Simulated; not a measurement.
Reactions of `C[O][In]([SH])[Cl]`.

Gas-phase electronic energies from the program, PBE0-D4/def2-TZVP geometries. CCSD(T)/CBS adds triple-zeta CCSD(T) − MP2 to the extrapolated MP2 energy (def2 sets, frozen cores). This one scheme is used for every species, atoms too. For atomizations the MP2-based limit and the directly extrapolated one differ by several kJ/mol either way, and by 10 to 25 for some Ge, Se and Sn compounds, so smaller differences from it don't rank the levels. DFT in def2-TZVPP. No spin–orbit coupling; open shells (•) take unrestricted orbitals. Spin–orbit coupling would lower the free atoms: a little for C, Cl, O, S; strongly for In. def2 core potentials past Kr. For In outer-core shells are correlated without core-valence functions, so the limit isn't a true one: a few kJ/mol of doubt a bond, and 10 to 20 or more in all where bonds break to atoms. Each species was taken in one conformer, which may not be the lowest.

```
                                                            reaction  CCSD(T)/CBS(def2) (eV)
              `C[O][In]([SH])[Cl]` + H–F → `C[O][In]([F])[Cl]` + H₂S                    0.51
                    `C[O][In]([SH])[Cl]` → `[SH][In][Cl]`• + `C[O]`•                    3.34
            `C[O][In]([SH])[Cl]` + CH₄ → `C[O][In]([CH3])[Cl]` + H₂S                    0.98
      `C[O][In]([SH])[Cl]` + `CNC` → `C[N](C)[In]([SH])[Cl]` + CH₃OH                       ?
                        `C[O][In]([SH])[Cl]` → Cl• + `C[O][In][SH]`•                    4.06
     `C[O][In]([SH])[Cl]` → `[CH2]` (triplet) + `[OH][In]([SH])[Cl]`                    3.87
             `C[O][In]([SH])[Cl]` + H₂O → `C[O][In]([OH])[SH]` + HCl                       ?
             `C[O][In]([SH])[Cl]` + HCl → `C[O][In]([Cl])[Cl]` + H₂S                       ?
`C[O][In]([SH])[Cl]` + `O[SiH3]` → `[SiH3][O][In]([SH])[Cl]` + CH₃OH                   -0.22
              `C[O][In]([SH])[Cl]` → C• + Cl• + 4 H• + In• + O• + S•                   30.30
```

Problem. Fill in the missing values. (Best estimate.)

Solution. Computed: `C[O][In]([SH])[Cl]` + `CNC` → `C[N](C)[In]([SH])[Cl]` + CH₃OH: +0.09 eV; `C[O][In]([SH])[Cl]` + H₂O → `C[O][In]([OH])[SH]` + HCl: +0.96 eV; `C[O][In]([SH])[Cl]` + HCl → `C[O][In]([Cl])[Cl]` + H₂S: -0.16 eV.

Largest T1 diagnostic: 0.021, for `C[O][In][SH]`•.

Wall-clock times of runs on species here (2 to 13 atoms): PBE0-D4/def2-TZVPP single point (20 runs), 0.15 to 7 s each on 2 to 4 threads, plus one NVIDIA H100 GPU for one of the runs; CCSD(T)/def2-TZVPP single point (20 runs), 0.25 s to 5.1 min each on 2 to 4 threads, plus one NVIDIA H100 GPU for 5 of the runs; PBE0-D4/def2-TZVP relaxation (20 runs), 0.6 s to 2.4 min each on 2 to 4 threads, plus one NVIDIA H100 GPU for 3 of the runs; PBE0-D4/def2-TZVP vibrational analysis (15 runs), 0.8 s to 2.9 min each on 2 to 4 threads. They ran on various AMD EPYC and Arm Neoverse processors (where recorded). Some hosts and some GPUs were shared, and the program was a development build.
